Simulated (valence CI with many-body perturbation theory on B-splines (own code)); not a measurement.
# Lv33+: E2, M1 decay

Method: valence CI with perturbative core correlation (CI+MBPT): five valence electrons over a frozen Dirac-Fock core [Xe] 4f14 5d10, radial functions for each j: 7 s, 7 p, 7 d, 7 f, 4 g, 2 h, with the one-electron correlation potential Σ1, the two-electron term Σ2, the three-electron term Σ3, Breit, model QED; selected CI, second order for the rest, scaled by the run's own slope (own B-spline code, finite nucleus).

The last digits are not significant, and no measured levels were compared; by estimate large intervals hold to a few tenths of a per cent, small ones and those within an open d or f shell to about a per cent. Core correlation moves these levels by up to 19000 cm⁻¹, and in measured spectra 5 to 20 % of such shifts remained as error; rates that hang on mixing are uncertain with them. Among the levels kept, up to 350 cm⁻¹ of a level comes from second order outside the variational space, and about a tenth of that is noise between levels of different J, which matters for small intervals. The start configuration was taken from a lighter ion of the sequence.

Lines 51 to 100 of 120 in falling wavelength, among levels below 24.439 eV, chosen from the decays that carry over 1 % of a level's rate. Wavelengths and rates use the calculated energies. Electric multipoles are in the length gauge, E1 and E2 with the static RPA response of the core. S is in atomic units (e²a₀⁴ for E2 and M2, e²a₀⁶ for E3), for M1 in squared Bohr magnetons. Weak lines are less certain than strong ones. Lines between different terms over intervals too small for the method are left out, as are lines whose strength nearly cancels. The highest levels of a list are the least certain.

Levels are named by their leading jj configuration (3d3/2^4 stands for four electrons in 3d with j = 3/2), which in mixed levels can hold well under half, so a name can repeat and another be missing. Letters in brackets count levels of one name in rising energy.

```tsv
λ vac (nm)	Upper	Lower	Type	A (s⁻¹)	S (a.u.)
156.8	(5f5/2^3 5f7/2 6s) J=11/2	(5f5/2^4 6s) J=9/2	M1	1.10e+04	1.89e+01
155.9	(5f5/2^3 5f7/2 6s) J=9/2 [a]	(5f5/2^4 6s) J=9/2	M1	7.76e+02	1.09e+00
155.1	(5f5/2^3 5f7/2 6s) J=5/2	(5f5/2^4 6s) J=5/2	M1	9.37e+02	7.77e-01
152.8	(5f5/2^3 5f7/2^2) J=11/2 [a]	(5f5/2^4 5f7/2) J=11/2 [a]	M1	4.66e+03	7.39e+00
152.0	(5f5/2^3 5f7/2^2) J=13/2 [a]	(5f5/2^4 5f7/2) J=13/2	M1	6.78e+03	1.24e+01
149.6	(5f5/2^3 5f7/2 6s) J=3/2	(5f5/2^4 6s) J=3/2	M1	3.72e+03	1.85e+00
144.5	(5f5/2^3 5f7/2^2) J=13/2 [a]	(5f5/2^4 5f7/2) J=11/2 [a]	M1	3.95e+03	6.19e+00
144.2	(5f5/2^3 5f7/2^2) J=5/2 [b]	(5f5/2^4 5f7/2) J=7/2 [b]	M1	2.18e+03	1.45e+00
143.0	(5f5/2^4 5f7/2) J=7/2 [a]	(5f5/2^5) J=5/2	M1	1.36e+04	1.18e+01
142.9	(5f5/2^3 5f7/2 6s) J=5/2	(5f5/2^4 6s) J=3/2	M1	1.04e+03	6.74e-01
140.9	(5f5/2^3 5f7/2^2) J=11/2 [b]	(5f5/2^4 5f7/2) J=9/2 [b]	M1	8.58e+02	1.07e+00
140.1	(5f5/2^3 5f7/2^2) J=7/2 [b]	(5f5/2^4 5f7/2) J=7/2 [b]	M1	1.66e+03	1.35e+00
139.8	(5f5/2^3 5f7/2^2) J=11/2 [a]	(5f5/2^4 5f7/2) J=9/2 [a]	M1	8.30e+03	1.01e+01
138.9	(5f5/2^3 5f7/2^2) J=15/2 [a]	(5f5/2^4 5f7/2) J=15/2	M1	1.06e+04	1.68e+01
137.1	(5f5/2^3 5f7/2^2) J=9/2 [b]	(5f5/2^4 5f7/2) J=7/2 [b]	M1	3.62e+03	3.46e+00
132.8	(5f5/2^4 5f7/2) J=5/2 [a]	(5f5/2^5) J=5/2	M1	1.16e+04	6.05e+00
128.9	(5f5/2^3 5f7/2^2) J=3/2 [a]	(5f5/2^4 5f7/2) J=1/2	M1	1.09e+04	3.46e+00
128.2	(5f5/2^3 5f7/2^2) J=9/2 [c]	(5f5/2^4 5f7/2) J=7/2 [b]	M1	4.03e+03	3.15e+00
127.5	(5f5/2^4 5f7/2) J=7/2 [c]	(5f5/2^4 5f7/2) J=9/2 [a]	M1	7.21e+02	4.43e-01
126.9	(5f5/2^3 5f7/2 6s) J=9/2 [a]	(5f5/2^4 6s) J=7/2	M1	1.20e+04	9.06e+00
126.8	(5f5/2^4 5f7/2) J=3/2 [a]	(5f5/2^5) J=5/2	M1	7.01e+03	2.12e+00
125.6	(5f5/2^3 5f7/2^2) J=5/2 [a]	(5f5/2^4 5f7/2) J=3/2 [a]	M1	7.74e+03	3.41e+00
124.9	(5f5/2^3 5f7/2^2) J=17/2 [a]	(5f5/2^4 5f7/2) J=15/2	M1	9.28e+03	1.21e+01
124.9	(5f5/2^3 5f7/2^2) J=1/2	(5f5/2^4 5f7/2) J=1/2	M1	2.94e+03	4.25e-01
122.3	(5f5/2^3 5f7/2^2) J=15/2 [b]	(5f5/2^4 5f7/2) J=13/2	M1	6.32e+03	6.86e+00
120.2	(5f5/2^3 5f7/2^2) J=5/2 [a]	(5f5/2^4 5f7/2) J=5/2 [a]	M1	1.22e+04	4.70e+00
118.1	(5f5/2^3 5f7/2^2) J=7/2 [b]	(5f5/2^4 5f7/2) J=9/2 [a]	M1	7.14e+03	3.49e+00
117.3	(5f5/2^3 5f7/2^2) J=9/2 [c]	(5f5/2^4 5f7/2) J=11/2 [a]	M1	1.54e+03	9.25e-01
117.2	(5f5/2^3 5f7/2^2) J=3/2 [a]	(5f5/2^4 5f7/2) J=3/2 [a]	M1	6.40e+03	1.53e+00
117.1	(5f5/2^3 5f7/2^2) J=11/2 [b]	(5f5/2^4 5f7/2) J=13/2	M1	7.04e+02	5.03e-01
116.9	(5f5/2^3 5f7/2^2) J=9/2 [a]	(5f5/2^4 5f7/2) J=7/2 [a]	M1	2.42e+04	1.43e+01
116.0	(5f5/2^3 5f7/2 6s) J=9/2 [b]	(5f5/2^4 6s) J=9/2	M1	9.49e+03	5.49e+00
115.9	(5f5/2^3 5f7/2^2) J=9/2 [b]	(5f5/2^4 5f7/2) J=9/2 [a]	M1	2.46e+03	1.42e+00
115.5	(5f5/2^3 5f7/2^2) J=13/2 [b]	(5f5/2^4 5f7/2) J=13/2	M1	1.17e+03	9.32e-01
115.5	(5f5/2^4 5f7/2) J=1/2	(5f5/2^5) J=5/2	E2	4.27e+00	1.56e-02
114.1	(5f5/2^3 5f7/2^2) J=17/2 [b]	(5f5/2^4 5f7/2) J=13/2	E2	1.96e-01	6.10e-03
113.9	(5f5/2^3 5f7/2^2) J=1/2	(5f5/2^4 5f7/2) J=3/2 [a]	M1	1.64e+04	1.79e+00
112.9	(5f5/2^3 5f7/2^2) J=5/2 [a]	(5f5/2^4 5f7/2) J=7/2 [a]	M1	9.29e+03	2.97e+00
112.6	(5f5/2^3 5f7/2^2) J=13/2 [c]	(5f5/2^4 5f7/2) J=13/2	M1	2.44e+02	1.81e-01
112.6	(5f5/2^3 5f7/2^2) J=11/2 [b]	(5f5/2^4 5f7/2) J=11/2 [a]	M1	2.43e+03	1.54e+00
112.6	(5f5/2^3 5f7/2^2) J=3/2 [a]	(5f5/2^4 5f7/2) J=5/2 [a]	M1	1.50e+03	3.18e-01
112.3	(5f5/2^3 5f7/2 6s) J=7/2 [a]	(5f5/2^4 6s) J=7/2	M1	9.70e+03	4.07e+00
111.2	(5f5/2^3 5f7/2^2) J=7/2 [a]	(5f5/2^4 5f7/2) J=5/2 [a]	M1	1.40e+04	5.70e+00
111.1	(5f5/2^3 5f7/2^2) J=13/2 [b]	(5f5/2^4 5f7/2) J=11/2 [a]	M1	8.50e+02	6.05e-01
109.5	(5f5/2^3 5f7/2^2) J=9/2 [c]	(5f5/2^4 5f7/2) J=9/2 [a]	M1	7.79e+02	3.80e-01
108.5	(5f5/2^3 5f7/2^2) J=13/2 [c]	(5f5/2^4 5f7/2) J=11/2 [a]	M1	3.38e+03	2.24e+00
105.8	(5f5/2^3 5f7/2^2) J=19/2	(5f5/2^4 5f7/2) J=15/2	E2	9.19e-01	2.17e-02
105.4	(5f5/2^3 5f7/2^2) J=11/2 [b]	(5f5/2^4 5f7/2) J=9/2 [a]	M1	6.32e+02	3.29e-01
104.8	(5f5/2^3 5f7/2^2) J=7/2 [a]	(5f5/2^4 5f7/2) J=7/2 [a]	M1	4.64e+03	1.58e+00
103.6	(5f5/2^3 5f7/2 6s) J=5/2	(5f5/2^4 6s) J=7/2	M1	2.85e+03	7.05e-01
```

The run behind this needed 25 min on one thread of Intel Xeon at 2.3 GHz. The host was shared with other jobs, which can slow a run.
